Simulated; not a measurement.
Minus the highest occupied eigenvalue as an estimate of the ionisation energy, Bk60+ to Bk79+. The LB94 potential has the -1/r tail that LDA and GGA lack but no energy functional. Method: scalar-relativistic Kohn-Sham, LB94 model potential, spin-polarised, spherical densities, finite nucleus; open shells are filled with parallel spins first (spin-orbit coupling, left out, can overturn this in heavy ions); Fermi nuclear charge, rms radius 5.82 fm (estimated from 0.836 A^(1/3) + 0.57 fm); computed with a radial shooting solver on a logarithmic mesh with Libxc functionals.

species	configuration	HOMO	-e(HOMO) (eV)	<r> (bohr)	IE, NIST (eV)	kind
Bk60+	[Kr] 4d1	4d up	3837.6	0.281	3877	theory
Bk61+	[Kr]	4p	4315.7	0.283	4202	theory
Bk62+	[Ar] 3d10 4s2 4p5	4p down	4398.1	0.282	4281	theory
Bk63+	[Ar] 3d10 4s2 4p4	4p down	4481.2	0.280	4365	theory
Bk64+	[Ar] 3d10 4s2 4p3	4p up	4571.6	0.280	4445	theory
Bk65+	[Ar] 3d10 4s2 4p2	4p up	4655.4	0.278	4940	theory
Bk66+	[Ar] 3d10 4s2 4p1	4p up	4739.8	0.277	5040	theory
Bk67+	[Ar] 3d10 4s2	4s	5318.4	0.263	5270	theory
Bk68+	[Ar] 3d10 4s1	4s up	5410.2	0.262	5360	theory
Bk69+	[Ar] 3d10	3d	8576.8	0.125	8500	theory
Bk70+	[Ar] 3d9	3d down	8759.2	0.125	8670	theory
Bk71+	[Ar] 3d8	3d down	8942.7	0.124	8850	theory
Bk72+	[Ar] 3d7	3d down	9127.3	0.123	9050	theory
Bk73+	[Ar] 3d6	3d down	9312.7	0.122	9240	theory
Bk74+	[Ar] 3d5	3d up	9538.0	0.122	9420	theory
Bk75+	[Ar] 3d4	3d up	9728.6	0.121	9880	theory
Bk76+	[Ar] 3d3	3d up	9920.3	0.120	10070	theory
Bk77+	[Ar] 3d2	3d up	10113.0	0.120	10280	theory
Bk78+	[Ar] 3d1	3d up	10306.5	0.119	10480	theory
Bk79+	[Ar]	3p	11366.6	0.132	11020	theory

Reference values: NIST Atomic Spectra Database (exp. = measured, semi-emp. = semi-empirical, theory = theoretical value adopted there). Open shells are spherical and high-spin; term and fine-structure splittings are not resolved. Spin-orbit splitting is averaged out at the scalar-relativistic level.

Time and hardware: 20 timed runs behind this needed 0.17 to 0.24 s of wall time each (median 0.19 s), on one thread (processor not recorded).
